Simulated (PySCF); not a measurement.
A GIAO shielding run with PySCF (density fitting, non-relativistic, gas phase) on SMILES [Si@H]1([SiH3])CN[SiH2]1, CH$_{9}$NSi$_{3}$:

```
$ OMP_NUM_THREADS=1 python probes_run.py task.json out

{"job": {"kind": "nmr", "xc": "BLYP", "basis": "pcSseg-1", "pop": false}, "charge": 0, "multiplicity": 1}
Si     2.282048     0.661900     0.772005
Si     0.529481    -0.419569    -0.333778
C     -0.760604    -1.212485     0.874831
N     -1.859653    -0.292671     0.602836
Si    -1.427922     0.806613    -0.678945
H      3.222351    -0.320896     1.397985
H      3.061927     1.521342    -0.171989
H      1.710960     1.525211     1.852144
H      1.035462    -1.336760    -1.402495
H     -0.979201    -2.264791     0.609041
H     -0.429877    -1.201949     1.930698
H     -2.727324    -0.404460     1.115581
H     -2.185064     0.661764    -1.967172
H     -1.477415     2.264331    -0.327675
```

Hardware: 1 thread of an Arm Neoverse V1, shared host. The job also computes ring-centre shieldings.

**Question.** How large is the calculation?

**Answer.** 64 electrons, 151 basis functions and 852 auxiliary functions.

**Question.** How long does it take, and how much memory does it need?

**Answer.** 20 s of wall time, with 14 SCF cycles; peak memory 0.84 GiB. Times on a shared host scatter by some tens of per cent.

**Question.** And these other runs on the same molecule and hardware: GIAO shielding at B3LYP/pcSseg-1; GIAO shielding at B97-D/pcSseg-1; GIAO shielding at BP86/pcSseg-1; GIAO shielding at HF/pcSseg-1; GIAO shielding at KT2/pcSseg-1; GIAO shielding at KT3/pcSseg-1?

**Answer.** B3LYP/pcSseg-1: 151 functions, 13 s; B97-D/pcSseg-1: 151 functions, 20 s; BP86/pcSseg-1: 151 functions, 20 s; HF/pcSseg-1: 151 functions, 7.3 s; KT2/pcSseg-1: 151 functions, 21 s; KT3/pcSseg-1: 151 functions, 20 s.
